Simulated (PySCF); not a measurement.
All of these have the formula C5H7BCl2. The calculation used TDDFT wB97X-D/def2-SVPD, vertical, gas phase, core orbitals frozen in the response (PySCF). Geometries: PBE0-D3(BJ)/def2-SVP; one conformer of each isolated species. 'Strongest' means the level of largest summed f among the lowest 6 singlets; it needn't be the same kind of state in each.

Task: Rank by computed energy of the strongest computed level, lowest first.
A. `C=C(C)/C=C/B(Cl)Cl`
B. `C=C1CC(B(Cl)Cl)C1`
C. `ClB(Cl)C=C1CCC1`
D. `C=C(/C=C/C)B(Cl)Cl`

Result: A (4.76 eV), C (5.34 eV), D (5.89 eV), B (6.85 eV).

| SMILES | strongest (eV) | gap (eV) | α (au) | HOMO (eV) | first f ≥ 0.01 (nm) | S1 mainly |
| --- | --- | --- | --- | --- | --- | --- |
| C=C(C)/C=C/B(Cl)Cl | 4.76 | 8.30 | 112.8 | -9.07 | 261 | H→L (97%) |
| ClB(Cl)C=C1CCC1 | 5.34 | 9.32 | 101.7 | -9.52 | 232 | H→L (98%) |
| C=C(/C=C/C)B(Cl)Cl | 5.89 | 8.40 | 105.6 | -8.63 | 274 | H→L (94%) |
| C=C1CC(B(Cl)Cl)C1 | 6.85 | 9.53 | 97.8 | -9.10 | 181 | H→L (66%) |

H and L stand for HOMO and LUMO.

Cost: 4 timed runs behind this (TDDFT wB97X-D/def2-SVPD; inputs of 15 atoms) took 48 s to 1.9 min of wall time each, on one thread of Arm Neoverse V1 (where recorded). Some hosts were shared with other jobs.
